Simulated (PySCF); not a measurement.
**Distorted geometries of [Gd(C4H4)H2]−**

[Gd(C4H4)H2]− (singlet in the valence; each metal's 4f electrons, 7 of them, lie in its core potential, out of spins and levels). PySCF 2.14.0, RKS PBE0, Gd lcecp-1-SVP with ECP53, C def2-SVP, H def2-SVP; non-relativistic Hamiltonian with scalar-relativistic core potentials where named; density fitting; no spin-orbit coupling. Relaxed geometry:

```xyz
11

Gd    0.1199    0.0000   -0.5908
C     0.6974    0.7491    1.6678
C    -0.7573    0.7056    1.8250
C    -0.7573   -0.7056    1.8250
C     0.6974   -0.7491    1.6678
H     1.4433    1.4439    2.0665
H    -1.5539    1.4562    1.7620
H    -1.5539   -1.4562    1.7620
H     1.4433   -1.4439    2.0665
H     1.6691    0.0000   -2.1308
H    -1.8815    0.0000   -1.3768
```

Order these distorted geometries by energy above the relaxed one, lowest first.
A.
```xyz
11

Gd    0.1705    0.0469   -0.6567
C     0.8594    0.7206    1.7455
C    -0.9382    0.6881    1.7861
C    -0.6440   -0.6037    1.8757
C     0.6185   -0.6926    1.6700
H     1.2887    1.6103    2.1981
H    -1.4068    1.3200    1.6397
H    -1.5885   -1.6070    1.8937
H     1.2477   -1.5086    1.9258
H     1.7936    0.0562   -2.0338
H    -1.8344   -0.0302   -1.5002
```
B.
```xyz
11

Gd    0.0613    0.0264   -0.5604
C     0.5883    0.6757    1.6746
C    -0.6693    0.7156    1.7745
C    -0.7574   -0.6545    1.8393
C     0.6753   -0.8022    1.7371
H     1.6318    1.5107    2.1044
H    -1.4910    1.4316    1.7276
H    -1.5352   -1.4899    1.8399
H     1.3637   -1.4706    1.9847
H     1.6626    0.0134   -2.1841
H    -1.9636    0.0439   -1.3938
```
C.
```xyz
11

Gd    0.0181   -0.0370   -0.4890
C     0.7031    0.6172    1.4818
C    -0.7237    0.6657    1.8626
C    -0.8408   -0.7402    1.8525
C     0.7803   -0.8224    1.6387
H     1.5148    1.4848    2.1419
H    -1.4438    1.5068    1.8030
H    -1.6330   -1.4210    1.8367
H     1.3767   -1.3435    1.9529
H     1.6627    0.0991   -2.0019
H    -1.8478   -0.0095   -1.5354
```

B (2.42 eV), C (3.43 eV), A (5.92 eV).

Which forces (eV/Å) act in the one that lies 3.43 eV up?


```
Gd    0.16  -0.76  -4.06
C     2.69   5.12   5.79
C     0.16  -0.34  -0.36
C     4.93   1.57   0.54
C   -16.02   9.70  -6.38
H    -2.18  -2.64  -2.30
H     0.03  -0.38  -0.05
H    -1.57  -1.36   0.00
H    12.34 -10.90   6.55
H    -0.14  -0.04   0.18
H    -0.39   0.02   0.10
```
Forces carry noise of the integration grid, about 0.01 to 0.03 eV/Å.

An lcecp potential fixes the number of 4f electrons, so in runs with it no electron can move into or out of that shell.

Timing: 4 timed runs behind this (inputs of 11 atoms) took 6.3 to 74 s of wall time each, on 2 threads of Arm Neoverse V1. The hosts were shared, so the times are rough.
